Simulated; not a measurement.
Match the barriers

Saddle point of CH₃F₃OSi, singlet (CH₃F₃OSi ([CH3][O][Si]([F])([F])[F]) → CH₂F₂OSi ([F][Si]1([F])[CH2][O]1) + HF; bonds formed: Si1–C4, F2–H5; bonds broken: Si1–F2, C4–H5), PBE0-D4/def2-TZVP structure:

```
9
angstrom
Si -0.8040 -0.3008 -0.1279
F -0.5347 0.5057 1.6802
O 0.1379 -0.5258 -1.4239
C 1.0058 0.1494 -0.4078
H 0.3263 0.5358 1.0867
F -1.3028 -1.6455 0.5040
F -2.0166 0.6500 -0.4135
H 1.8437 -0.4885 -0.1278
H 1.3445 1.1197 -0.7701
```

Program: an electronic-structure code. Basis: def2-TZVPP, with def2-QZVPP for the basis limit. Cores are frozen in the correlated methods. Extrapolation: Hartree–Fock as exp(−7.88 √X), correlation as X^−2.97. Four methods, as single points on the PBE0-D4 structures, gave these electronic barriers from the start structure: 83.33, 90.62, 103.94, 117.51 kcal/mol.

(1) The methods were, in alphabetical order, BHLYP-D4, HF, PBE-D4, PBE0-D4. Which gave which? (A judgement: the text doesn't fix the answer.)

T1 diagnostic: at most 0.013. The end structure is not quite a true minimum (one mode of 33i cm⁻¹).

## Answers

(1) The calculation gives: PBE-D4 83.33; PBE0-D4 90.62; BHLYP-D4 103.94; HF 117.51 kcal/mol. For comparison, CCSD(T) at an estimated basis limit (MP2 extrapolated from triple and quadruple zeta, plus CCSD(T) − MP2 in triple zeta) gives 95.98 kcal/mol.

Labels in which every atom is bracketed show which atoms are joined, not bond orders.

For scale, one of the runs: CCSD(T)/def2-TZVPP, 239 basis functions, launched by `dft run in.yaml --threads 8 --pin off --events-out ev --progress --plain --max-ram 19148MiB`. Time: 87 s of wall clock on 8 CPU threads of a Oxide Virtual Turin-like; the host was shared. Peak host memory: 5 GiB.
